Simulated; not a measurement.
Ac IV, 86 electrons, occupied as [Hg] 6p5.5 6d0.5 (fractional occupations, a model configuration). Calculated with a radial shooting solver on a logarithmic mesh with Libxc functionals: scalar-relativistic Kohn-Sham, B86b exchange with PBE correlation, spin-polarised, spherical densities, finite nucleus; open shells are filled with parallel spins first (spin-orbit coupling, left out, can overturn this in heavy ions); Fermi nuclear charge, rms radius 5.6697 fm.

Unscreened Slater integrals over Kohn-Sham orbitals (eV). They are taken over the spin-up orbitals.

F0(6d,6d): 9.1060
F2(6d,6d): 4.9507
F4(6d,6d): 3.3529
F0(6d,6p): 10.380
F2(6d,6p): 5.0829
G1(6d,6p): 5.4946
G3(6d,6p): 3.4945
F0(6d,6s): 10.828
G2(6d,6s): 2.7726
F0(6d,5d): 11.535
F2(6d,5d): 2.7059
F4(6d,5d): 1.1866
G0(6d,5d): 0.51771
G2(6d,5d): 0.67836
G4(6d,5d): 0.57913
F0(6p,6p): 12.790
F2(6p,6p): 7.0448
F0(6p,6s): 13.861
G1(6p,6s): 8.7662
F0(6p,5d): 15.523
F2(6p,5d): 5.2615
G1(6p,5d): 1.6525
G3(6p,5d): 1.5532
F0(6s,6s): 15.417
F0(6s,5d): 18.111
G2(6s,5d): 3.2752
F0(5d,5d): 25.504
F2(5d,5d): 13.530
F4(5d,5d): 9.1896

Derived for the open shells (J is the average intra-shell exchange parameter used in DFT+U). 6p: J = F2/5 = 1.409 eV. 6d: Racah B = F2/49 - 5 F4/441 = 0.06302 eV, C = 35 F4/441 = 0.2661 eV, C/B = 4.22, F4/F2 = 0.677, J = (F2 + F4)/14 = 0.5931 eV.

Run time: the calculation behind this needed 0.41 s of wall time on one thread (processor not recorded).
